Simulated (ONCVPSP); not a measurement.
Configuration tests for Ra (Z = 88) (ONCV)

ONCVPSP 4.0.1 input, shortened (lines: element, Z, core and valence counts, functional; n l f; lmax; l rc ep ncon nbas qcut; lloc lpopt rc5 dvloc0; l nproj debl; icmod fcfact rcfact), PBEsol, scalar-relativistic:

```
  Ra 88.00   13    4  -116133      upf
    1    0    2.00
    2    0    2.00
    2    1    6.00
    3    0    2.00
    3    1    6.00
    3    2   10.00
    4    0    2.00
    4    1    6.00
    4    2   10.00
    4    3   14.00
    5    0    2.00
    5    1    6.00
    5    2   10.00
    6    0    2.00
    6    1    6.00
    6    2    0.50
    7    0    1.50
    2
    0    3.05    0.00    4    8    5.10
    1    2.95    0.00    4    7    4.90
    2    3.30    0.00    3    6    3.40
    4    5    2.35    2.00
    0    2    3.50
    1    2    3.60
    2    2    2.80
    1    0.65    0.00
```

Energies are relative to the spin-unpolarised reference configuration 6s2 6p6 6d0.5 7s1.5; without spin polarisation the order of configurations can differ from experiment. Not all tests gave a result: 1 of 4 tests not solved or not reliable.

```tsv
valence configuration	charge	ΔE all-electron (eV)	error AE − PS (meV)
6s2 6p6 6d0 7s2	0	-0.993	+0.3
6s2 6p6 6d0 7s1	+1	4.478	+0.3
6s2 6p6 6d1 7s0	+1	6.095	-8.2
```

Time and hardware: the ONCVPSP run behind this took 5.8 s of wall time on one thread (processor not recorded).
